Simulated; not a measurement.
A structure relaxed at PBE-D4/def2-SVP, charge 0, singlet:

Cartesian coordinates in Å:
```
B 0.388 -0.615 -0.205
O -0.107 0.266 0.742
C 0.083 1.671 0.784
C 1.554 2.057 0.880
H -0.395 2.168 -0.091
H -0.463 2.033 1.682
H 1.667 3.157 0.965
H 2.023 1.591 1.770
H 2.117 1.722 -0.016
O 0.781 -0.331 -1.494
C 0.349 0.760 -2.289
C -1.160 0.769 -2.504
H 0.688 1.733 -1.861
H 0.868 0.658 -3.267
H -1.455 1.601 -3.176
H -1.493 -0.184 -2.964
H -1.704 0.892 -1.545
O 0.517 -1.934 0.156
C 0.263 -2.365 1.489
C -1.218 -2.635 1.726
H 0.855 -3.294 1.638
H 0.631 -1.607 2.217
H -1.381 -3.044 2.744
H -1.804 -1.699 1.631
H -1.605 -3.370 0.990
```

Problem. Give its formula, name or SMILES.

Solution. B(OEt)3 (C6H15BO3).

Problem. Summarise the bond lengths by kind (pairs closer than 1.2 times the sum of covalent radii, bridged metal pairs left out).

Solution. 3 × C–O 1.42 Å; 3 × B–O 1.37 to 1.38 Å; 3 × C–C 1.52 Å; 15 × C–H 1.11 to 1.12 Å.

Run time: the PBE-D4/def2-SVP relaxation behind this (25 atoms in its input) took 21 s of wall time on one NVIDIA H100 GPU, with 2 threads of AMD EPYC 7R13. The host and GPU were shared, so the time is rough. The program was a development build.
